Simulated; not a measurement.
The numbers below are computed, except where a source is named.
All-electron atom: Xe IV in [Kr] 4d10 5s2 5p3 (the NIST ground configuration).

Level of theory: Dirac Kohn-Sham, BLYP, spin-unpolarised, spherical densities, point nucleus; open shells fill j = l - 1/2 first (a radial shooting solver on a logarithmic mesh with Libxc functionals).

Energy parts (eV):
total: -202686.841
kinetic: 215363.295
electron-nucleus: -491166.604
Hartree: 78200.971
exchange-correlation: -5084.503

Orbitals (lengths in bohr, moments of r in powers of bohr; r(max) is where P^2 peaks):
orbital  occ.  eigenvalue (eV)   <1/r>      <r>   r(max)  small-component weight
1s1/2       2        -34386.04   58.12  0.02665  0.01715                3.96e-02
2s1/2       2        -5377.976   13.59   0.1142  0.09710                8.50e-03
2p1/2       2        -5054.977   13.57  0.09619  0.07437                8.53e-03
2p3/2       4        -4730.180   12.47   0.1020  0.07926                8.09e-03
3s1/2       2        -1126.373   4.858   0.3061   0.2791                2.53e-03
3p1/2       2        -992.1248   4.770   0.2962   0.2656                2.48e-03
3p3/2       4        -930.4457   4.498   0.3079   0.2764                2.35e-03
3d3/2       4        -694.1391   4.355   0.2787   0.2241                2.24e-03
3d5/2       6        -681.1010   4.286   0.2824   0.2271                2.20e-03
4s1/2       2        -230.2506   1.970   0.7162   0.6610                7.40e-04
4p1/2       2        -182.7091   1.861   0.7452   0.6767                6.77e-04
4p3/2       4        -170.3573   1.773   0.7730   0.7009                6.38e-04
4d3/2       4         -93.4163   1.532   0.8670   0.7427                4.97e-04
4d5/2       6         -91.4138   1.510   0.8776   0.7511                4.87e-04
4f5/2       0         -15.1934  0.7019    2.026    1.164                1.26e-04
4f7/2       0         -15.1199  0.6951    2.044    1.182                1.24e-04
5s1/2       2         -49.8833  0.7526    1.749    1.580                1.53e-04
5p1/2       2         -37.8056  0.6616    1.969    1.750                1.21e-04
5p3/2       1         -36.1021  0.6350    2.040    1.816                1.14e-04
6s1/2       0         -18.4329  0.3430    3.784    3.609                4.31e-05

The highest occupied level is 5p3/2 at -36.102 eV. Summed over all electrons, <r^2> = 36.20 bohr^2, which gives a Langevin (diamagnetic) susceptibility term of -28.7 x 10^-6 cm^3/mol. The density falls to 0.001 e/bohr^3 at r = 3.64 bohr. For comparison, the ionisation energy in NIST's Atomic Spectra Database is 42.2 eV (measured). In exact Kohn-Sham theory the highest level is minus the ionisation energy, but local and semilocal functionals leave it too shallow, through self-interaction and a potential that decays too fast; potentials with the right tail come closer.

Beside tabulated values, note that spin-unpolarised runs miss the spin-polarisation part of the exchange energy of open shells.

The calculation behind this took 0.16 s of wall time on one thread (processor not recorded).
